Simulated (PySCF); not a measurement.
Members of one series of related molecules.

All values: CAM-B3LYP/def2-SVPD (PySCF) at PBE0-D3(BJ)/def2-SVP geometries, gas phase, one conformer each. Core orbitals are frozen in the response; Δα² is half the sum of the squared differences of the principal polarisabilities. The calculation is non-relativistic, for germanium too.

Question: Rank by HOMO–LUMO gap, highest first.
A. `C=[N][GeH2][PH2]`
B. `C#[C][GeH2][PH2]`
C. `C[O][GeH2][PH2]`

Answer: C (9.60 eV), B (9.32 eV), A (8.75 eV).

Question: Rank by mean static polarisability, lowest first.
A. `C#[C][GeH2][PH2]`
B. `[PH2][GeH2][CH]1CCC1`
C. `C[O][GeH2][PH2]`

Answer: C (11.45 Å³), A (12.09 Å³), B (15.65 Å³).

All values together:

| SMILES | formula | μ (D) | HOMO (eV) | LUMO (eV) | α (Å³) | Δα (Å³) | electrons | α per electron (Å³) | ΔSCF removal energy (eV) |
| --- | --- | --- | --- | --- | --- | --- | --- | --- | --- |
| C[O][GeH2][PH2] | CH7GeOP | 1.55 | -8.94 | 0.66 | 11.45 | 4.08 | 68 | 0.168 | 9.84 |
| C#[C][GeH2][PH2] | C2H5GeP | 0.65 | -8.74 | 0.58 | 12.09 | 4.95 | 64 | 0.189 | 9.57 |
| [PH2][GeH2][CH]1CCC1 | C4H11GeP | 1.68 | -8.34 | 0.97 | 15.65 | 5.33 | 82 | 0.191 | 9.04 |
| C=[N][GeH2][PH2] | CH6GeNP | 1.57 | -8.46 | 0.30 | 11.97 | 4.44 | 66 | 0.181 | 9.18 |

Conformers: `[CH3:1][O:2][GeH2:3][PH2:4]` with C1–O2–Ge3–P4 -179°, O2–Ge3–P4–H -167° and -74°; `[CH:1]#[C:2][GeH2:3][PH2:4]` with C2–Ge3–P4–H -47° and 46°; `[PH2:1][GeH2:2][CH:3]1[CH2:4][CH2:5][CH2:6]1` with H–P1–Ge2–C3 -50° and 44°, P1–Ge2–C3–C4 -171°; `[CH2:1]=[N:2][GeH2:3][PH2:4]` with C1–N2–Ge3–P4 -113°, N2–Ge3–P4–H -38° and 55°.

Time and hardware: 4 timed runs behind this (TDDFT CAM-B3LYP/def2-SVPD; inputs of 9 to 17 atoms) took 56 s to 2.8 min of wall time each, on one thread (processor not recorded).
